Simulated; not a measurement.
Species: C$_{4}$H$_{13}$InN$_{2}$O, SMILES `C[N](C)[In]([OH])[N](C)C` (charge 0, multiplicity 1).

### Question
Give a relaxed geometry from PBE0-D3(BJ)/def2-SVP.

### Answer
Several could match; the one computed here: the end point of this relaxation, one of several conformers (outside a Z-matrix the atoms follow the SMILES, hydrogens last).
Cartesian coordinates (Å) in one orientation:
```xyz
21

C      3.043    -0.253    -0.719
N      1.807    -0.408     0.000
C      1.943    -1.067     1.267
In     0.105     0.386    -0.730
O      0.377     1.339    -2.471
N     -1.774     0.277     0.019
C     -2.853     1.014    -0.576
C     -2.132    -0.395     1.236
H      3.789     0.339    -0.148
H      3.516    -1.232    -0.941
H      2.881     0.260    -1.679
H      2.357    -2.092     1.160
H      2.623    -0.523     1.956
H      0.974    -1.164     1.781
H     -0.451     1.621    -2.873
H     -3.709     0.358    -0.839
H     -3.252     1.805     0.093
H     -2.531     1.511    -1.505
H     -2.467     0.307     2.030
H     -2.962    -1.115     1.079
H     -1.286    -0.968     1.645
```
